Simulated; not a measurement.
Reaction (cleavage of the Ga–Si bond): `C[SiH2][GaH2]` + `B1CN1` → `[GaH2][N]1BC1` + `C[SiH3]`

Program: an electronic-structure code. Geometries: PBE0-D4/def2-TZVP. ΔE: electronic, gas phase. CBS: MP2 limit from def2 TZ/QZ plus the TZ coupled-cluster correction, frozen cores. This one scheme is used for every species. DFT in def2-TZVPP. For Ga outer-core shells are correlated without core-valence functions, which leaves a few kJ/mol of doubt a bond. Scalar relativity is left out up to krypton.

`C[SiH2][GaH2]`:

Cartesian coordinates in Å:
```
C 0.777 1.262 -0.656
Si 0.343 -0.551 -0.417
Ga -1.337 -0.962 1.268
H 1.540 1.383 -1.428
H 1.159 1.695 0.271
H -0.103 1.836 -0.954
H 1.573 -1.317 -0.054
H -0.136 -1.125 -1.711
H -2.004 0.207 2.089
H -1.813 -2.428 1.592
```

`B1CN1`:

Cartesian coordinates in Å:
```
B -0.714 -0.533 -0.344
C 0.750 -0.037 -0.120
N -0.478 0.509 0.467
H -1.553 -1.229 -0.804
H 1.429 -0.553 0.559
H 1.259 0.586 -0.855
H -0.693 1.258 1.097
```

`[GaH2][N]1BC1`:

Cartesian coordinates in Å:
```
Ga 1.264 -1.096 -0.748
N 0.124 0.152 -0.030
B -0.248 1.411 0.344
C -1.230 0.254 0.594
H 2.628 -0.546 -1.268
H 0.765 -2.574 -0.769
H 0.114 2.539 0.365
H -1.341 -0.204 1.575
H -2.076 0.065 -0.065
```

`C[SiH3]`:

Z-matrix (Å, degrees):
```
C
Si 1 1.871
H 1 1.092 2 110.8
H 1 1.092 2 110.8 3 -120.0
H 1 1.092 2 110.8 3 120.0
H 2 1.488 1 110.7 3 -179.9
H 2 1.488 1 110.7 3 -59.9
H 2 1.488 1 110.7 3 60.1
```

CCSD(T)/CBS gives -60.8 kJ/mol.

Task: Another level gave -58.6 kJ/mol. Which?
A. MP2/def2-TZVPP
B. B2PLYP/def2-TZVPP
C. PBE0-D4/def2-TZVPP
D. PBE-QIDH/def2-TZVPP

Result: D. PBE-QIDH -58.6, MP2/def2-TZVPP -73.2, PBE0-D4 -46.0, B2PLYP -64.5 kJ/mol.

Largest T1 diagnostic among the species: 0.014.

From PBE to PBE0 (25 % exact exchange), in def2-TZVPP and without D4, ΔE moves by −3.2 kJ/mol. At CCSD(T), def2-SVP lies −6.4 kJ/mol from the extrapolated value and def2-TZVPP −3.6 kJ/mol. Leaving LDA and LC-ωPBE aside and taking each functional with its dispersion term where it has one, the values, not all of them listed here, spread over 21.5 kJ/mol, from B2PLYP to PBE-D4.

CCSD(T)/CBS has its own doubt, a few kJ/mol and more with outer-core shells, so smaller differences from it don't rank the levels.

Wall-clock times of runs on species here (7 to 10 atoms): PBE-D4/def2-TZVPP single point (4 runs), 0.75 to 3.9 s each; LC-wPBE/def2-TZVPP single point (4 runs), 0.75 to 4 s each; PBE0-D4/def2-TZVPP single point (4 runs), 0.7 to 4.5 s each; PBE0-D4/def2-TZVP relaxation (4 runs), 2.9 s to 2.5 min each; CCSD(T)/def2-TZVPP single point (4 runs), 3.9 s to 2.3 min each; PBE0-D4/def2-TZVP vibrational analysis (4 runs), 18 s to 3.1 min each. They ran on 2 to 4 threads of various Arm Neoverse and Intel Xeon processors. The hosts were shared, so the times are rough. The program was a development build.
